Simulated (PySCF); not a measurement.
# Atomic charges against the basis set

C3H5AlBrF.
Atom-mapped SMILES: `[F:1]/[CH:2]=[CH:3]\[CH2:4][AlH:5][Br:6]` (hydrogens: H7 on C2; H8 on C3; H9, H10 on C4; H11 on Al5)

PBE0 throughout (PySCF), one geometry, spherical d and f functions. Geometry: PBE0-D3(BJ)/def2-SVP, one conformer, isolated molecule. The calculation is non-relativistic, for bromine too. The first 7 of 10 kinds of atom are listed.

Mulliken charges (e):

```json
{"basis": "STO-3G", "functions": "52", "F1": "-0.055", "C2": "-0.005", "C3": "-0.094", "C4": "-0.364", "Al5": "+0.768", "Br6": "-0.370", "H7": "+0.110"}
{"basis": "pcSseg-0", "functions": "84", "F1": "-0.368", "C2": "+0.097", "C3": "-0.221", "C4": "-1.085", "Al5": "+1.137", "Br6": "-0.421", "H7": "+0.276"}
{"basis": "6-31G", "functions": "86", "F1": "-0.335", "C2": "+0.108", "C3": "-0.129", "C4": "-0.758", "Al5": "+0.759", "Br6": "-0.348", "H7": "+0.229"}
{"basis": "6-31G*", "functions": "116", "F1": "-0.303", "C2": "+0.137", "C3": "-0.188", "C4": "-0.615", "Al5": "+0.564", "Br6": "-0.333", "H7": "+0.218"}
{"basis": "cc-pVDZ", "functions": "126", "F1": "-0.192", "C2": "+0.195", "C3": "-0.107", "C4": "-0.208", "Al5": "+0.443", "Br6": "-0.278", "H7": "+0.064"}
{"basis": "def2-SVP", "functions": "131", "F1": "-0.250", "C2": "+0.188", "C3": "-0.116", "C4": "-0.331", "Al5": "+0.707", "Br6": "-0.352", "H7": "+0.079"}
{"basis": "aug-cc-pVDZ", "functions": "200", "F1": "-0.486", "C2": "+0.695", "C3": "+0.627", "C4": "-0.048", "Al5": "+0.532", "Br6": "-0.390", "H7": "-0.506"}
{"basis": "def2-TZVP", "functions": "239", "F1": "-0.148", "C2": "+0.070", "C3": "-0.187", "C4": "-0.383", "Al5": "+0.480", "Br6": "-0.315", "H7": "+0.161"}
{"basis": "cc-pVTZ", "functions": "267", "F1": "-0.166", "C2": "+0.097", "C3": "-0.183", "C4": "-0.247", "Al5": "+0.391", "Br6": "-0.278", "H7": "+0.150"}
{"basis": "pcSseg-2", "functions": "320", "F1": "-0.277", "C2": "+0.237", "C3": "-0.143", "C4": "-0.340", "Al5": "+0.877", "Br6": "-0.437", "H7": "+0.092"}
```

IAO charges (e):

```tsv
basis	functions	F1	C2	C3	C4	Al5	Br6	H7
STO-3G	52	-0.088	-0.001	-0.144	-0.613	+0.879	-0.327	+0.152
pcSseg-0	84	-0.213	+0.067	-0.138	-0.653	+0.731	-0.310	+0.186
6-31G	86	-0.220	+0.057	-0.133	-0.637	+0.708	-0.309	+0.193
6-31G*	116	-0.230	+0.083	-0.131	-0.635	+0.793	-0.344	+0.181
cc-pVDZ	126	-0.230	+0.079	-0.134	-0.634	+0.783	-0.334	+0.183
def2-SVP	131	-0.228	+0.082	-0.128	-0.635	+0.797	-0.336	+0.178
aug-cc-pVDZ	200	-0.236	+0.076	-0.137	-0.642	+0.794	-0.340	+0.188
def2-TZVP	239	-0.238	+0.079	-0.136	-0.653	+0.817	-0.345	+0.187
cc-pVTZ	267	-0.237	+0.078	-0.136	-0.651	+0.810	-0.343	+0.187
pcSseg-2	320	-0.238	+0.078	-0.136	-0.654	+0.817	-0.344	+0.187
```

Hirshfeld charges (e):

```tsv
basis	functions	F1	C2	C3	C4	Al5	Br6	H7
STO-3G	52	+0.025	+0.022	-0.034	-0.165	+0.569	-0.344	+0.049
pcSseg-0	84	-0.002	+0.042	-0.031	-0.214	+0.391	-0.234	+0.079
6-31G	86	-0.013	+0.040	-0.031	-0.208	+0.371	-0.244	+0.083
6-31G*	116	+0.006	+0.041	-0.034	-0.207	+0.364	-0.244	+0.081
cc-pVDZ	126	+0.012	+0.036	-0.039	-0.216	+0.380	-0.227	+0.077
def2-SVP	131	+0.010	+0.039	-0.036	-0.221	+0.382	-0.226	+0.076
aug-cc-pVDZ	200	-0.016	+0.037	-0.048	-0.231	+0.412	-0.223	+0.081
def2-TZVP	239	-0.008	+0.038	-0.044	-0.225	+0.398	-0.225	+0.080
cc-pVTZ	267	-0.001	+0.038	-0.043	-0.226	+0.395	-0.228	+0.079
pcSseg-2	320	-0.012	+0.038	-0.045	-0.232	+0.411	-0.226	+0.080
```

Which scheme is steadiest as the basis changes?

Largest range over the bases for any column: IAO 0.17 e, Hirshfeld 0.20 e, Mulliken 1.04 e. IAO charges move least and Mulliken charges most, counted in e. Without the minimal STO-3G basis the ranges are IAO 0.11, Hirshfeld 0.05, Mulliken 1.04 e.

How much do the charges still move between the two largest bases, cc-pVTZ and pcSseg-2?

At most, over all atoms: Mulliken 0.487 e, IAO 0.006 e, Hirshfeld 0.016 e.

What do the same runs give for the total energy, the frontier levels and the dipole moment?

```
      basis  energy (Eh)  HOMO (eV)  LUMO (eV)  μ (D)
     STO-3G   -2999.3663      -4.02       2.80   4.00
   pcSseg-0   -3029.5280      -7.66      -0.42   4.89
      6-31G   -3032.6901      -7.56      -0.17   4.99
     6-31G*   -3032.8260      -7.51       0.01   4.41
    cc-pVDZ   -3033.1349      -7.51      -0.13   4.12
   def2-SVP   -3032.6054      -7.53      -0.22   4.13
aug-cc-pVDZ   -3033.1513      -7.64      -0.43   4.11
  def2-TZVP   -3033.2469      -7.63      -0.34   4.09
    cc-pVTZ   -3033.2865      -7.61      -0.30   4.11
   pcSseg-2   -3033.2965      -7.65      -0.40   4.12
```

The dipole is fixed by the density alone, so its range of 0.99 D shows that the density itself changes with the basis, not only its division among atoms.

Timing: 10 timed runs behind this (inputs of 11 atoms) took 4.8 to 55 s of wall time each (median 13 s), on one thread of Arm Neoverse V1. Of these: PBE0/STO-3G NMR shielding, 4.8 s; PBE0/6-31G NMR shielding, 9.7 s; PBE0/def2-SVP NMR shielding, 13 s; PBE0/cc-pVDZ NMR shielding, 14 s; PBE0/def2-TZVP NMR shielding, 34 s; PBE0/pcSseg-2 NMR shielding, 55 s. Each time covers all that its run computed. The hosts were shared with other jobs.
